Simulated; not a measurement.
Po+, configuration [Hg] 6p3. All-electron calculation, Dirac Kohn-Sham, PBEsol, spin-unpolarised, spherical densities, point nucleus; open shells are shared between the two j in proportion to 2j + 1. Program: a radial shooting solver on a logarithmic mesh with Libxc functionals.

Spin-orbit splittings of the eigenvalues, e(l+1/2) - e(l-1/2), with zeta = 2 splitting/(2l+1) and mean radii in bohr:

| shell | occ. | splitting (eV) | zeta (eV) | <r> j=l-1/2 | <r> j=l+1/2 |
|---|---|---|---|---|---|
| 2p | 6 | 2456 | 1637 | 0.05292 | 0.06209 |
| 3p | 6 | 551.7 | 367.8 | 0.1587 | 0.1754 |
| 3d | 10 | 116.5 | 46.60 | 0.1521 | 0.1572 |
| 4p | 6 | 137.0 | 91.31 | 0.3705 | 0.4054 |
| 4d | 10 | 25.55 | 10.22 | 0.4080 | 0.4191 |
| 4f | 14 | 5.978 | 1.708 | 0.4262 | 0.4322 |
| 5p | 6 | 27.23 | 18.16 | 0.8591 | 0.9469 |
| 5d | 10 | 3.457 | 1.383 | 1.151 | 1.191 |
| 6p | 3 | 2.837 | 1.891 | 2.403 | 2.708 |

The run behind this took 0.26 s (wall time) on one thread (processor not recorded).
